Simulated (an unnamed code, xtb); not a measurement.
System: WO2, charge 0, multiplicity 3. SMILES: [O]=[W]=[O]

Only the triplet was optimised; it was not compared with the singlet and need not be the ground state.

Atoms: W1, O2, O3. Bonds: W1-O2, W1-O3.

Optimised bond lengths (Å) and angles (degrees) at several levels: GFN2-xTB with xtb; PBE/def2-TZVP with the unnamed code; r2SCAN/def2-TZVP with the unnamed code; B3LYP-D3(BJ)/def2-TZVP with the unnamed code; PBE0/def2-TZVP with the unnamed code.

```
coordinate  GFN2-xTB  PBE/def2-TZVP  r2SCAN/def2-TZVP  B3LYP-D3(BJ)/def2-TZVP  PBE0/def2-TZVP
----------  --------  -------------  ----------------  ----------------------  --------------
W1-O2          1.709          1.722             1.713                   1.715           1.703
O2-W1-O3       129.7          112.0             112.4                   113.3           113.0
```
